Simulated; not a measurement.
Program: an electronic-structure code.

The input (input.yaml):

```yaml
crystal:
  periodic: [false, false, false]
  atoms:
    - { symbol: C, position_ang: [-2.044189, -0.931971, 0.508679] }
    - { symbol: O, position_ang: [-1.3731, 0.353386, 0.411164] }
    - { symbol: Si, position_ang: [0.324108, 0.137428, 0.535574] }
    - { symbol: C, position_ang: [1.346277, 0.007846, -0.975202] }
    - { symbol: C, position_ang: [1.37099, 1.399913, -0.257771] }
    - { symbol: H, position_ang: [-1.813816, -1.615756, -0.33555] }
    - { symbol: H, position_ang: [-3.132321, -0.737308, 0.489277] }
    - { symbol: H, position_ang: [-1.822395, -1.480042, 1.449135] }
    - { symbol: H, position_ang: [0.76697, -0.529589, 1.739132] }
    - { symbol: H, position_ang: [0.880011, 0.001679, -1.961821] }
    - { symbol: H, position_ang: [2.283243, -0.551934, -0.9625] }
    - { symbol: H, position_ang: [0.912693, 2.218492, -0.815499] }
    - { symbol: H, position_ang: [2.322028, 1.692955, 0.19038] }
basis:
  gaussian: { orbitals: STO-3G }
hamiltonian:
  xc: pbe0
  dispersion: d4
md:
  timestep: 1.0
  n_steps: 25
  ensemble: nvt_nose_hoover
  temperature: 30000.0
  initial_velocities: maxwell_boltzmann
  seed: 202650
scf:
  lower_state_search: "off"
```

Run as:

```bash
$ dft run input.yaml --threads 1 --pin off --max-ram 2048MiB --backend cpu --events-out ev --progress --plain --runs-dir out
```

Question: What happens when this is run, and what is wrong with the input?

Answer: The starting temperature is far beyond what bonds survive. The program accepted the input, but its numbers aren't properties of this system. All steps were run.

```
md step     0: t =     0.00 fs  T = 30000.0 K  F+E_penalty+E_count = -12998.68728593 eV  E_kin = 42.655800 eV  conserved = -12956.03148629 eV  (13 SCF iters)
[... lines left out ...]
Total energy: -12973.75615340 eV, -476.7767447098 hartree
Atom 0 at    -2.243761    -2.024131     0.890897 Å, force     1.617505     4.647129    -5.250861 eV/Å
Atom 1 at    -1.409575     1.329653     0.424319 Å, force     2.741154    -5.123022     2.236957 eV/Å
Atom 2 at    -0.387829    -0.045484     1.356793 Å, force    -1.724984     3.259200    -4.305851 eV/Å
Atom 3 at     2.996655     0.671345    -2.507537 Å, force    -6.987991    -0.647463     4.939427 eV/Å
Atom 4 at     1.555954     0.897295    -0.779979 Å, force     0.885302     1.036503    -6.408488 eV/Å
Atom 5 at    -3.143128    -2.404105     0.077116 Å, force     3.359502     0.265801     2.706104 eV/Å
Atom 6 at    -2.349794    -0.843803     0.825087 Å, force    -1.671531    -1.736924     1.215965 eV/Å
Atom 7 at    -1.059571    -1.754804     0.407824 Å, force    -4.202382    -3.698366     0.324093 eV/Å
Atom 8 at    -0.326617     1.157136     2.033298 Å, force     0.490444     2.690626     2.577105 eV/Å
Atom 9 at     3.770188     0.941722    -1.824863 Å, force     1.477697     0.196461     0.179246 eV/Å
Atom 10 at     2.150941    -0.044709    -2.746744 Å, force     2.154246     0.520568    -0.528244 eV/Å
Atom 11 at     0.562162     0.514548    -1.520049 Å, force     2.836460     2.100868     2.731586 eV/Å
Atom 12 at     1.715919     2.130300    -0.621929 Å, force    -0.975421    -3.511381    -0.417041 eV/Å
Dipole moment:     0.447389     0.211104    -0.141060 e Å
```

Run time: the PBE0-D4/STO-3G dynamics run behind this (13 atoms in its input) took 43 s of wall time on one thread of Arm Neoverse V2. The host was shared with other jobs. The program was a development build.
